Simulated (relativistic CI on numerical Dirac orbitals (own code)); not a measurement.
# What each ingredient does to the levels of Rg LIV

Base calculation: Dirac-Coulomb-Breit CI, KLI orbitals optimised for each configuration, model QED, unscaled Slater integrals.

CI space (outside the closed core [Ar] 3d10): 4s2 4p6 4d10 4f12, 4s2 4p6 4d9 4f13, 4s2 4p6 4d10 4f11 5s, 4s2 4p6 4d8 4f14, 4s2 4p6 4d10 4f10 5s2, 4s2 4p5 4d10 4f13, 4s2 4p6 4d10 4f11 5p, 4s2 4p6 4d10 4f10 5s 5p, 4s2 4p6 4d9 4f12 5s, 4s2 4p6 4d10 4f11 5d, 4s2 4p6 4d9 4f11 5s2, 4s2 4p4 4d10 4f14, 4s2 4p6 4d10 4f10 5s 5d, 4s2 4p6 4d10 4f10 5p2, 4s2 4p6 4d8 4f13 5s, 4s 4p6 4d10 4f13, 4s2 4p6 4d10 4f11 5f, 4s2 4p6 4d9 4f12 5p, 4s2 4p5 4d9 4f14, 4s2 4p6 4d10 4f11 6s, 4s2 4p6 4d10 4f11 5g, 4s2 4p6 4d8 4f13 5d, 4s2 4p5 4d10 4f11 5s2, 4s2 4p5 4d10 4f12 5s, 4p6 4d10 4f14, 4s2 4p6 4d10 4f11 6d, 4s 4p6 4d9 4f14, 4s2 4p6 4d10 4f11 7s, 4s2 4p4 4d10 4f13 5s, 4s 4p5 4d10 4f14, 4s2 4p4 4d10 4f13 5p, 4p6 4d10 4f13 5s. Levels of other configurations are missing.

Variants: (1) configuration mixing switched off; (2) one mean potential for all configurations. Shifts of the energy above 4s2 4p6 4d10 4f12 3H_6, in eV, for the lowest level and the first level of each name with at least 55 % of one term (blank where a level changes its place among those of its configuration and J or its character, or is not in the variant):

| Level | Base | Δ(1) | Δ(2) |
| --- | --- | --- | --- |
| 4s2 4p6 4d10 4f12 3H_6 | 0.000 | 0.000 | 0.000 |
| 4s2 4p6 4d10 4f12 3F_4 | 2.022 | +0.225 | +0.001 |
| 4s2 4p6 4d10 4f12 3P_0 | 23.570 | +1.091 | +0.001 |
| 4s2 4p6 4d10 4f12 3H_5 | 35.416 | -0.018 | -0.032 |
| 4s2 4p6 4d10 4f12 3F_3 | 38.853 | +0.171 | -0.032 |
| 4s2 4p6 4d10 4f12 3P_2 | 46.078 | +0.377 | -0.032 |
| 4s2 4p6 4d10 4f12 1I_6 | 47.603 | +0.016 | -0.033 |
| 4s2 4p6 4d10 4f12 3P_1 | 50.990 | +0.508 | -0.031 |
| 4s2 4p6 4d10 4f12 3H_4 | 73.206 | +0.055 | -0.065 |
| 4s2 4p6 4d10 4f12 1S_0 | 96.975 | +1.175 | -0.064 |
| 4s2 4p6 4d10 4f11 5s 5I°_8 | 436.350 | +0.546 | -0.276 |
| 4s2 4p6 4d10 4f11 5s 3I°_7 | 439.254 | +0.684 | -0.255 |
| 4s2 4p6 4d10 4f11 5s 3D°_3 | 454.568 | +1.460 | -0.344 |
| 4s2 4p6 4d10 4f11 5s 5I°_7 | 472.039 | +0.523 | -0.145 |
| 4s2 4p6 4d10 4f11 5s 3P°_0 | 485.919 | +1.559 | -0.212 |
| 4s2 4p6 4d10 4f11 5s 3I°_6 | 487.403 | +0.965 | -0.206 |
| 4s2 4p6 4d10 4f11 5s 3L°_9 | 488.990 | +0.474 | -0.209 |
| 4s2 4p6 4d10 4f11 5s 5D°_4 | 489.774 | +1.250 | -0.218 |
| 4s2 4p6 4d9 4f13 3H°_6 | 503.144 | +0.342 | -0.033 |

At this charge energies of transitions that change n are usually good to better than 1 %, and those within a shell (Δn = 0) to a few per cent.

Ionisation energy from the two ground configurations alone: base 3110.06 eV.

LS names give the leading component of a level, which can be under half, so a name can repeat, a term be missing and a line seem to break the LS rules.

Timing: 3 timed runs behind this took 13 to 14 s of wall time each, on one thread (processor not recorded).
